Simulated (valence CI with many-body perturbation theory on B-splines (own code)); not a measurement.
**Cn³¹⁺: M1 decay**

Level of theory: relativistic CI+MBPT: three valence electrons over a frozen Dirac-Fock core [Xe] 4f14 5d10, radial functions for each j: 7 s, 7 p, 7 d, 7 f, 4 g, 2 h, with the one-electron correlation potential Σ1 (screened to all orders), the two-electron term Σ2, the three-electron term Σ3, Breit, model QED; selected single and double excitations, second order for the rest, scaled by the run's own slope (own B-spline code, finite nucleus).

No measured spectrum was set against this ion. As an estimate, large intervals hold to a few tenths of a per cent, small ones and those within an open d or f shell to about a per cent. Excitations out of the core, of the other parity, are not computed and may begin above about 161 eV (a cautious bound); beyond it only levels of the ground parity were kept, without lifetimes. The start configuration was taken from a lighter ion of the sequence.

Lines 51 to 100 of 120 in falling wavelength, among levels below 161.30 eV, chosen from the decays that carry over 1 % of a level's rate. Wavelengths and rates use the calculated energies. S is in atomic units (e²a₀⁴ for E2 and M2, e²a₀⁶ for E3), for M1 in squared Bohr magnetons. Weak lines are less certain than strong ones. Lines between different terms over intervals too small for the method are left out, as are lines whose strength nearly cancels. Where a level lies close to another of its J and parity, the split of strength between their lines is uncertain.

Levels are named by their leading jj configuration (3d3/2^4 stands for four electrons in 3d with j = 3/2), which in mixed levels can hold well under half, so a name can repeat and another be missing. Letters in brackets count levels of one name in rising energy.

```tsv
λ vac (Å)	Upper	Lower	Type	A (s⁻¹)	S (a.u.)
1541	(5f5/2 5f7/2^2) J=7/2 [a]	(5f5/2^2 5f7/2) J=7/2 [a]	M1	1.41e+03	1.53e+00
1535	(5f5/2^2 5f7/2) J=3/2 [b]	(5f5/2^3) J=5/2	M1	1.52e+03	8.14e-01
1535	(5f5/2 5f7/2^2) J=11/2 [b]	(5f5/2^2 5f7/2) J=11/2 [b]	M1	3.12e+03	5.02e+00
1514	(5f5/2 5f7/2^2) J=1/2	(5f5/2^2 5f7/2) J=3/2 [b]	M1	4.71e+03	1.21e+00
1509	(5f5/2 5f7/2^2) J=1/2	(5f5/2^2 5f7/2) J=1/2	M1	6.07e+02	1.55e-01
1485	(5f5/2 5f7/2^2) J=7/2 [a]	(5f5/2^2 5f7/2) J=5/2 [a]	M1	5.09e+03	4.95e+00
1462	(5f5/2 5f7/2^2) J=5/2 [a]	(5f5/2^2 5f7/2) J=7/2 [b]	M1	9.65e+02	6.71e-01
1457	(5f5/2 5f7/2^2) J=13/2 [b]	(5f5/2^2 5f7/2) J=11/2 [b]	M1	1.42e+03	2.29e+00
1457	(5f5/2 5f7/2^2) J=15/2	(5f5/2^2 5f7/2) J=13/2	M1	3.15e+03	5.78e+00
1438	(5f5/2 5f7/2^2) J=9/2 [b]	(5f5/2^2 5f7/2) J=7/2 [b]	M1	5.90e+03	6.51e+00
1438	(5f5/2 5f7/2 6s) J=5/2 [a]	(5f5/2^2 6s) J=3/2	M1	4.40e+03	2.91e+00
1432	(5f5/2 5f7/2^2) J=11/2 [a]	(5f5/2^2 5f7/2) J=13/2	M1	4.57e+02	5.97e-01
1410	(5f5/2^2 5f7/2) J=7/2 [c]	(5f5/2^2 5f7/2) J=7/2 [a]	M1	6.75e+02	5.61e-01
1391	(5f7/2^3) J=9/2	(5f5/2^2 5f7/2) J=7/2 [c]	M1	1.71e+03	1.70e+00
1381	(5f5/2 5f7/2^2) J=3/2 [a]	(5f5/2^2 5f7/2) J=3/2 [a]	M1	7.78e+03	3.04e+00
1370	(5f5/2 5f7/2^2) J=3/2 [a]	(5f5/2^2 5f7/2) J=5/2 [a]	M1	1.18e+03	4.49e-01
1363	(5f5/2^2 5f7/2) J=7/2 [c]	(5f5/2^2 5f7/2) J=5/2 [a]	M1	1.33e+03	9.98e-01
1350	(5f5/2 5f7/2^2) J=3/2 [b]	(5f5/2^2 5f7/2) J=3/2 [b]	M1	2.67e+03	9.74e-01
1347	(5f5/2 5f7/2^2) J=9/2 [a]	(5f5/2^2 5f7/2) J=9/2 [a]	M1	6.74e+03	6.11e+00
1347	(5f5/2 5f7/2^2) J=3/2 [b]	(5f5/2^2 5f7/2) J=1/2	M1	5.16e+03	1.87e+00
1340	(5f5/2 5f7/2^2) J=3/2 [b]	(5f5/2^2 5f7/2) J=5/2 [b]	M1	1.44e+03	5.14e-01
1336	(5f5/2 5f7/2 6s) J=9/2 [a]	(5f5/2^2 6s) J=7/2	M1	5.25e+03	4.64e+00
1335	(5f7/2^3) J=9/2	(5f5/2 5f7/2^2) J=11/2 [a]	M1	1.50e+03	1.32e+00
1323	(5f5/2 5f7/2^2) J=13/2 [a]	(5f5/2^2 5f7/2) J=11/2 [a]	M1	1.13e+04	1.36e+01
1308	(5f5/2 5f7/2^2) J=7/2 [a]	(5f5/2^2 5f7/2) J=9/2 [a]	M1	1.09e+02	7.24e-02
1295	(5f5/2 5f7/2^2) J=5/2 [c]	(5f5/2^2 5f7/2) J=7/2 [c]	M1	2.00e+03	9.64e-01
1284	(5f5/2^2 5f7/2) J=9/2 [a]	(5f5/2^3) J=9/2	M1	4.73e+03	3.71e+00
1283	(5f7/2^3) J=9/2	(5f5/2 5f7/2^2) J=7/2 [a]	M1	3.39e+03	2.65e+00
1270	(5f5/2 5f7/2^2) J=13/2 [b]	(5f5/2^2 5f7/2) J=15/2	M1	5.19e+02	5.52e-01
1269	(5f5/2 5f7/2^2) J=5/2 [b]	(5f5/2^2 5f7/2) J=3/2 [b]	M1	2.51e+03	1.14e+00
1260	(5f5/2 5f7/2^2) J=5/2 [b]	(5f5/2^2 5f7/2) J=5/2 [b]	M1	5.43e+03	2.42e+00
1258	(5f5/2 5f7/2^2) J=11/2 [a]	(5f5/2^2 5f7/2) J=9/2 [a]	M1	3.92e+03	3.47e+00
1258	(5f5/2 5f7/2^2) J=5/2 [a]	(5f5/2^2 5f7/2) J=7/2 [a]	M1	1.72e+03	7.62e-01
1248	(5f7/2^3) J=9/2	(5f5/2 5f7/2^2) J=9/2 [a]	M1	5.10e+03	3.67e+00
1240	(5f5/2 5f7/2^2) J=9/2 [b]	(5f5/2^2 5f7/2) J=7/2 [a]	M1	6.90e+02	4.88e-01
1229	(5f5/2 5f7/2^2) J=5/2 [a]	(5f5/2^2 5f7/2) J=3/2 [a]	M1	2.11e+03	8.71e-01
1223	(5f7/2^3) J=15/2	(5f5/2 5f7/2^2) J=13/2 [a]	M1	9.27e+03	1.01e+01
1220	(5f5/2 5f7/2^2) J=5/2 [a]	(5f5/2^2 5f7/2) J=5/2 [a]	M1	7.39e+02	2.98e-01
1216	(5f5/2^2 5f7/2) J=5/2 [b]	(5f5/2^3) J=3/2	M1	2.06e+03	8.27e-01
1211	(5f5/2^2 5f7/2) J=1/2	(5f5/2^3) J=3/2	M1	3.62e+03	4.77e-01
1209	(5f5/2 5f7/2^2) J=17/2	(5f5/2^2 5f7/2) J=15/2	M1	3.12e+03	3.68e+00
1208	(5f5/2^2 5f7/2) J=3/2 [b]	(5f5/2^3) J=3/2	M1	7.68e+01	2.01e-02
1164	(5f5/2 5f7/2^2) J=9/2 [c]	(5f5/2^2 5f7/2) J=9/2 [b]	M1	1.35e+03	7.91e-01
1139	(5f5/2 5f7/2^2) J=5/2 [b]	(5f5/2^2 5f7/2) J=7/2 [b]	M1	2.26e+03	7.45e-01
1136	(5f5/2 5f7/2^2) J=1/2	(5f5/2^2 5f7/2) J=3/2 [a]	M1	5.13e+02	5.59e-02
1123	(5f5/2 5f7/2^2) J=11/2 [b]	(5f5/2^2 5f7/2) J=13/2	M1	5.28e+02	3.33e-01
1121	(5f5/2 5f7/2^2) J=9/2 [a]	(5f5/2^2 5f7/2) J=11/2 [a]	M1	1.22e+03	6.37e-01
1118	(5f5/2^2 5f7/2) J=7/2 [a]	(5f5/2^3) J=9/2	M1	1.12e+03	4.65e-01
1104	(5f5/2 5f7/2^2) J=7/2 [b]	(5f5/2^2 5f7/2) J=5/2 [b]	M1	4.30e+03	1.72e+00
1081	(5f5/2 5f7/2^2) J=13/2 [b]	(5f5/2^2 5f7/2) J=13/2	M1	1.44e+03	9.43e-01
```

The run behind this took 95 s of wall time on one thread of Intel Xeon at 2.3 GHz. The host was shared with other jobs, which can slow a run.
